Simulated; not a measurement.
def2 core potentials replace the inner electrons of Sn.

Cartesian coordinates (Å):
```xyz
35

C      0.9080     0.1465     2.7700
N      0.0157    -0.4623     1.8171
C     -1.2282    -0.9211     2.3814
Sn     0.0296     0.2102    -0.0931
C     -0.6064     2.2501    -0.4672
C     -1.7422     2.6604     0.4151
F     -1.4078     2.6063     1.7129
F     -2.1551     3.9100     0.1714
F     -2.8099     1.8601     0.2523
N     -1.2081    -1.0842    -1.0569
C     -2.1121    -0.6571    -2.0886
C     -0.7965    -2.4600    -1.1560
N      2.0124     0.1490    -0.5561
C      2.7545    -1.0448    -0.2430
C      2.5211     0.8706    -1.6899
H      1.8356     0.4748     2.2746
H      1.1933    -0.5789     3.5565
H      0.4673     1.0270     3.2839
H     -1.8726    -1.3394     1.5929
H     -1.7986    -0.1177     2.8937
H     -1.0472    -1.7194     3.1272
H      0.2487     2.9135    -0.2775
H     -0.9093     2.3645    -1.5171
H     -2.4598     0.3712    -1.9079
H     -3.0171    -1.2956    -2.0986
H     -1.6813    -0.6993    -3.1130
H     -1.6756    -3.1338    -1.1405
H     -0.2291    -2.6917    -2.0834
H     -0.1635    -2.7399    -0.2986
H      3.8060    -0.7997     0.0052
H      2.7836    -1.7797    -1.0765
H      2.3190    -1.5489     0.6340
H      2.5150     0.2845    -2.6348
H      1.9407     1.7900    -1.8712
H      3.5697     1.1847    -1.5184
```
Charge 0, multiplicity 1.

Level of theory: the program with frozen-core CCSD(T)/def2-SVP // PBE0-D3(BJ)/def2-SVP.

The HF energy comes out as -988.97485 Ha and the MP2 correlation energy is -2.31762 Ha.

Problem. Estimate the CCSD correlation energy, the (T) correction, the total energy and the T1 diagnostic.

Solution. 
```json
{
 "CCSD correlation energy": "-2.45042 Ha",
 "(T) correction": "-0.07014 Ha",
 "CCSD(T) total energy": "-991.49540 Ha",
 "T1 diagnostic": "0.011"
}
```
